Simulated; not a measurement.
A set of 12 reactions (ligand exchange), with CCSD(T)/CBS values in kJ/mol:

| reaction | ΔE |
| --- | --- |
| `F[SiH2]C[SiH3]` + HBr → `[SiH3]C[SiH2]Br` + H–F | 34.3 |
| `B[NH][GaH][CH3]` + H–F → `[CH3][GaH][F]` + `BN` | -53.4 |
| `[SiH3]OBC=S` + NH₃ → `NBO[SiH3]` + `C=S` | -104.2 |
| `C[SiH2]NBCl` + `[NH2][AlH2]` → `C[SiH2][NH][AlH2]` + `NBCl` | -8.4 |
| `[CH3][GaH][BH]N` + `OCF` → `[CH3][GaH][O]CF` + `BN` | -101.8 |
| `[BH2][GeH]([CH3])[SiH3]` + H₂S → `[CH3][GeH]([SiH3])[SH]` + BH₃ | -50.9 |
| `CC([SiH3])Cl` + `CC=N` → `C/C=N\[SiH3]` + `CCCl` | -41.6 |
| `[BH2][GeH]([F])[GaH2]` + `CN[SiH2]N` → `BN(C)[SiH2]N` + `[F][GeH2][GaH2]` | -142.4 |
| `[SiH3]OBC=S` + CH₃OH → `COBO[SiH3]` + `C=S` | -129.6 |
| `NC[NH][InH2]` + `FCS` → `FC[S][InH2]` + `NCN` | -48.1 |
| `C=N[SiH](C)O` + H–F → `C=N[SiH](O)F` + CH₄ | -154.6 |
| `[F][Hf]([F])([F])[SeH]` + H₂Se → `[F][Hf]([F])([SeH])[SeH]` + H–F | 71.5 |

Program: an electronic-structure code. Geometries: PBE0-D4/def2-TZVP. ΔE: electronic, gas phase. CBS: MP2 limit from def2 TZ/QZ plus the TZ coupled-cluster correction, frozen cores. This one scheme is used for every species. Functionals use def2-TZVPP. B3LYP here is the variant with VWN-RPA as its local correlation; programs differ in this. def2 core potentials past Kr. For Br, Ga, Ge, Hf, In, Se outer-core shells are correlated without core-valence functions, which leaves a few kJ/mol of doubt a bond. Scalar relativity is left out up to krypton. Each species was taken in one conformer, which may not be the lowest. Close contacts that the SMILES don't draw, and that count in the energies: In···N 2.43 Å in `NC[NH][InH2]`.

Q: Give the mean, mean absolute and largest difference (level minus CCSD(T)/CBS, kJ/mol) for: r2SCAN-D4, PBE0-D4, ωB97M-V, B2PLYP, r2SCAN, PBE0, B3LYP, HF/def2-TZVPP, MP2/def2-TZVPP, SCS-MP2/def2-TZVPP, MP2/def2-QZVPP, SCS-MP2/def2-QZVPP, HF/CBS(def2), MP2/CBS(def2). (An estimate is asked.)

A: the program gave:
```csv
level,mean,mean absolute,largest
r2SCAN-D4,-2.8,6.2,-17.5
PBE0-D4,-1.1,4.7,-13.4
ωB97M-V,-2.4,5.9,14.8
B2PLYP,-3.8,7.9,-17.2
r2SCAN,-2.9,6.7,-19.2
PBE0,-1.2,5.6,-15.4
B3LYP,-3.4,9.6,-25.4
HF/def2-TZVPP,-8.9,15.8,-27.5
MP2/def2-TZVPP,-3.3,3.4,-10.4
SCS-MP2/def2-TZVPP,-3.2,5.1,-10.7
MP2/def2-QZVPP,-2.9,3.2,-8.3
SCS-MP2/def2-QZVPP,-2.9,4.3,-9.5
HF/CBS(def2),-9.1,16.6,-29.7
MP2/CBS(def2),-2.6,3.4,-8.4
```

The largest T1 diagnostic in the set is 0.016, for `C=S` (customary mark 0.02).

CCSD(T)/CBS is a level of theory with its own doubt, and the functionals carry their triple-zeta basis error, so these figures describe this set and don't rank the functionals.

Wall times of runs on species here (2 to 14 atoms): PBE0-D4/def2-TZVPP single point (42 runs), 0.15 to 7 s each; B97M-V/def2-TZVPP single point (37 runs), 0.45 to 15 s each; wB97M-V/def2-TZVPP single point (42 runs), 0.55 to 23 s each; MP2/def2-QZVPP single point (30 runs), 4.3 to 48 s each; PBE0-D4/def2-TZVP relaxation (42 runs), 0.6 s to 6.6 min each; PBE0-D4/def2-TZVP vibrational analysis (37 runs), 1.2 s to 5.1 min each. They ran on 2 to 4 threads of various AMD EPYC, Arm Neoverse and Intel Xeon processors (where recorded). Some hosts were shared, so the times are rough. The program was a development build.
